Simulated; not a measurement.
Values are calculated unless marked as measured or tabulated.
All-electron atom: Cm3+ in [Rn] 5f7. Level of theory: Dirac Kohn-Sham, PBE, spin-unpolarised, spherical densities, point nucleus; open shells are shared between the two j in proportion to 2j + 1 (a radial shooting solver on a logarithmic mesh with Libxc functionals).

Normalised radial functions P(r) = r R(r) (large component), r in bohr:

r           6p1/2    6p3/2    7s1/2
0.001137   0.0160   0.0018   0.0352
0.001554   0.0212   0.0032   0.0417
0.002122   0.0283   0.0056   0.0483
0.0029     0.0381   0.0096   0.0542
0.003961   0.0517   0.0164   0.0581
0.005412   0.0704   0.0274   0.0578
0.007393   0.0951   0.0444   0.0504
0.0101     0.1255   0.0692   0.0328
0.0138     0.1582   0.1022   0.0033
0.01885    0.1835   0.1390  -0.0356
0.02575    0.1824   0.1664  -0.0728
0.03518    0.1287   0.1594  -0.0865
0.04806    0.0054   0.0879  -0.0521
0.06566   -0.1592  -0.0539   0.0323
0.08971   -0.2580  -0.2005   0.1129
0.1226    -0.1495  -0.2089   0.0932
0.1674     0.1596   0.0122  -0.0536
0.2287     0.3607   0.2879  -0.1679
0.3125     0.1082   0.2388  -0.0470
0.4235    -0.3886  -0.1843   0.1923
0.5786    -0.4724  -0.4794   0.1834
0.7904     0.1383  -0.1399  -0.1557
1.08       0.8233   0.5449  -0.3691
1.475      0.9513   0.9046  -0.1082
2.015      0.6027   0.7342   0.4055
2.753      0.2241   0.3528   0.6860
3.761      0.0455   0.0970   0.5387
5.139      0.0041   0.0129   0.2181
7.02       0.0001   0.0007   0.0418
9.591      0.0000   0.0000   0.0031

6p1/2: eigenvalue -58.855 eV, 4 radial nodes at r = 0.0486, 0.144, 0.334, 0.748 bohr, <r> = 1.49 bohr, 90 % of the charge inside 2.13 bohr. 6p3/2: eigenvalue -46.660 eV, 4 radial nodes at r = 0.0591, 0.165, 0.377, 0.844 bohr, <r> = 1.72 bohr, 90 % of the charge inside 2.47 bohr. 7s1/2 (empty): eigenvalue -23.236 eV, 6 radial nodes at r = 0.0142, 0.0591, 0.152, 0.331, 0.696, 1.58 bohr, <r> = 3.09 bohr, 90 % of the charge inside 4.35 bohr.

The run behind this needed 0.22 s of wall time on one thread (processor not recorded).
